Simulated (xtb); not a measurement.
xtb input:

```bash
xtb mol.xyz --gfn 2 --sp --chrg 0 --uhf 2
```
mol.xyz:
```
2

Cl    -0.00000000    -0.00000000    -1.45740920
Br     0.00000000     0.00000000     0.70788447
```

**Question.** What final total energy does it print?

**Answer.** -8.52265 Eh (GFN2-xTB).
